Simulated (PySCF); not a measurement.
Cost of one run: geometry optimisation, `C=C[SiH2]CCl`.

Method: PBE0-D3(BJ)/def2-SVP geometry optimisation, gas phase (PySCF 2.14.0). Work: geometry optimisation from a GFN2-xTB start shaken at random, density fitting. A driver script takes a list of jobs; this job's settings line and coordinates (Å) are shown.

Command:
```bash
OMP_NUM_THREADS=1 python probes_run.py task.json out
```

Input:
```
{"job": {"xc": "PBE0", "basis": "def2-SVP", "d3": "d3bj", "grid": 1, "shake": 0.01, "kind": "geom"}, "charge": 0, "multiplicity": 1}
C     -2.238690    -0.277930     0.373290
C     -1.010520     0.067690     0.642990
Si     0.259730     0.586320    -0.635570
C      1.921040    -0.381720    -0.255980
Cl     2.495370     0.086730     1.345730
H     -2.641430    -0.237010    -0.642810
H     -2.956000    -0.545830     1.131840
H     -0.669190     0.050130     1.676000
H     -0.129370     0.238120    -1.971180
H      0.588350     2.013530    -0.506740
H      2.673620    -0.168010    -0.952280
H      1.746770    -1.460310    -0.214320
```

Hardware: one thread of an Arm Neoverse V2, no GPU, shared host. PySCF's memory limit was set to 1760 MB.

**Question.** How large is the basis?

**Answer.** 113 functions.

**Question.** What wall time should be expected on this hardware?

**Answer.** About 26 s. The run took 6 energy-and-gradient evaluations and 40 SCF cycles, 4.3 s an evaluation on average.

**Question.** How much memory does it need at the peak?

**Answer.** About 0.46 GiB. Peak memory is the resident size of the whole Python process, interpreter and libraries included.

**Question.** At this speed, how long would 100 such jobs take on 16 cores, one job a core?

**Answer.** 100/16 gives 7 rounds of 26 s, about 3.0 min of wall time and 0.72 core-hours, if the jobs don't slow each other.

The output:
```
step   0  E = -867.45616859  max force = 0.046360
step   1  E = -867.46306480  max force = 0.008941
step   2  E = -867.46358893  max force = 0.003715
step   3  E = -867.46368032  max force = 0.002194
step   4  E = -867.46371241  max force = 0.000285
step   5  E = -867.46371735  max force = 0.000344
optimisation converged
```

Energies in Eh; «max force» is the largest Cartesian gradient component in Eh/bohr.

Times come from a shared host and carry two figures at best.

The run converged: final energy -867.46372 Eh after 5 steps; dipole 1.58 D.
